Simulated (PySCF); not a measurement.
**Cm(61+): ionisation energy**

Cm(61+) [Ar] 3d10 4s2 4p5 [4p1/2^2 4p3/2^3, M_J = 3/2] → Cm(62+) [Ar] 3d10 4s2 4p4 [4p1/2^2 4p3/2^2, M_J = 2], as a difference of total energies. Calculation: PySCF 2.14, in an uncontracted even-tempered set (16 s from 11 bohr⁻², ratio 2.8; 14 p from 14 bohr⁻², ratio 2.8; 8 d from 25 bohr⁻², ratio 2.8; 4 f from 62 bohr⁻², ratio 3); the two-component X2C-1e Hamiltonian. Correlated levels: [Ne] frozen; the 78 highest virtual spinors dropped. "Screened" scales the spin-orbit matrix elements by Boettger's factors to mimic the two-electron term; Breit and QED terms are absent.

```csv
method,ionisation energy (eV)
GHF (spin-free),4246.1
GMP2 (spin-free),4247.5
GHF (screened spin-orbit),4145.6
GMP2 (screened spin-orbit),4147.0
```

Breit and QED terms and the two-electron picture change are absent.

The spin-free rows relax to the high-spin LS determinant and lack the spin-orbit shift.

The labels give the starting determinants; with spin-orbit coupling the two ends relaxed to ⟨J²⟩ = 3.75, ⟨L²⟩ = 2.23, ⟨S²⟩ = 0.98 and ⟨J²⟩ = 6.00, ⟨L²⟩ = 3.49, ⟨S²⟩ = 1.55.

For comparison: 4156 ± 12 eV (theoretical estimate listed by NIST; NIST Atomic Spectra Database, ionization energies).
